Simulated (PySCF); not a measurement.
CH₃AlBrClO. Atoms are numbered in the order given.

```xyz
8

Al    -0.2203    -0.5369     0.1036
Cl    -0.5293    -1.5115     1.9238
Br     0.6506     1.5324     0.0545
O     -0.6421    -1.3426    -1.3101
C     -0.6398    -1.1493    -2.7024
H     -0.0199    -1.9237    -3.1844
H     -1.6676    -1.2410    -3.0918
H     -0.2451    -0.1581    -2.9879
```

Coordinates come from a TPSSh-D3(BJ)/def2-SVP optimisation. The structure was generated by enumeration; whether it is a known compound was not checked. One conformer was computed; it need not be the lowest.

Calculation: ωB97X/def2-TZVP in PySCF.

ESP charges are fitted to the potential on shells at 1.4 to 2.0 van der Waals radii. Atomic charges (e):

| atom | Löwdin | meta-Löwdin | IAO | Mulliken | ESP fit |
|---|---|---|---|---|---|
| Al1 | -0.66 | 1.02 | 1.09 | 0.58 | 0.75 |
| Cl2 | 0.32 | -0.32 | -0.35 | -0.22 | -0.26 |
| Br3 | 0.30 | -0.30 | -0.30 | -0.20 | -0.22 |
| O4 | 0.07 | -0.64 | -0.68 | -0.34 | -0.42 |
| C5 | -0.35 | -0.09 | -0.17 | -0.16 | -0.05 |
| H6 | 0.11 | 0.11 | 0.14 | 0.12 | 0.08 |
| H7 | 0.11 | 0.11 | 0.14 | 0.12 | 0.08 |
| H8 | 0.10 | 0.10 | 0.12 | 0.11 | 0.05 |
